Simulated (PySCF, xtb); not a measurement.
C3H6BNO2, SMILES OB1CN=COC1. One conformer was computed; it need not be the lowest.

Harmonic wavenumbers (cm⁻¹) from GFN2-xTB (xtb) at its own minimum, in rising order: 38, 113, 313, 325, 446, 466, 473, 581, 690, 725, 844, 879, 905, 907, 940, 1001, 1117, 1148, 1167, 1190, 1246, 1277, 1320, 1365, 1436, 1453, 1749, 2869, 2900, 2909, 2944, 3026, 3574.

Task: What does PySCF with ωB97X-D3(BJ)/def2-SVP give at its own minimum? (An estimate is asked for; the answer gives what the named calculation found.)

Result: 45, 49, 330, 344, 469, 485, 490, 545, 689, 710, 892, 924, 959, 988, 990, 1029, 1177, 1218, 1258, 1271, 1302, 1361, 1409, 1422, 1459, 1487, 1817, 3044, 3055, 3089, 3092, 3185, 3893. Paired by order, the mean absolute difference is 72 cm⁻¹ and the zero-point energies are 60.5 and 63.6 kcal/mol.
